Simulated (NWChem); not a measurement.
```json
[
 {"": "A", "SMILES": "F[Si][SiH3]", "formula": "Si2H3F, singlet", "geometry optimised at": "PBE-D3(BJ)/def2-SVP"},
 {"": "B", "SMILES": "[NH]=[W](=[O])([F])[SH]", "formula": "WNH2SOF", "geometry optimised at": "PBE0/def2-SVP"},
 {"": "C", "SMILES": "ClB(Cl)O", "formula": "BHOCl2", "geometry optimised at": "PBE0/def2-SVP"},
 {"": "D", "SMILES": "O=C=N[Si](F)(F)F", "formula": "CF3NOSi", "geometry optimised at": "B3LYP/6-31G* (spherical d)"}
]
```

### Question
Rank by dipole moment, lowest first, as NWChem gives it at CAM-B3LYP/def2-SVP; def2 core potentials past Kr. Flexible species stand in one conformer each, which need not be the lowest.

### Answer
D (0.20 D), A (1.09 D), C (1.97 D), B (2.59 D)
